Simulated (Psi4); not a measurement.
C3H8N (SMILES [CH2]NCC), doublet (typed; the unrestricted solution is spin-contaminated), geometry from GFN2-xTB, with bond 8-3 at 2.0 times its length.

The Psi4 input:
```
memory 2 GB

molecule {
0 2
  C     1.83837788    0.50768624    0.14523692
  N     0.47015236    0.43049383    0.36749993
  C    -0.35118331   -0.32436927   -0.54864423
  C    -1.73716938   -0.54538228    0.04424207
  H     2.31059317   -0.39053467   -0.20746643
  H     2.38702468    1.14489471    0.81266347
  H     0.05420302    1.31043497    0.64595892
  H    -0.53851859    0.68210225   -2.50264859
  H     0.14296480   -1.28515797   -0.71687676
  H    -1.65803034   -1.04878092    1.00444777
  H    -2.33823590   -1.15637235   -0.62364002
  H    -2.24488629    0.40558487    0.19305125
}

set basis sto-3g
set reference uks

energy('blyp')
print_variables()
```

Q: What is the computed total energy (BLYP/STO-3G (Psi4))?

A: -171.3935 Eh

Q: What is the computed number of basis functions (BLYP/STO-3G)?

A: 28

Q: Estimate the <S^2> that BLYP/STO-3G returns for this input.

A: 0.921

These values belong to the state on which the SCF converged, which isn't shown to be the lowest.
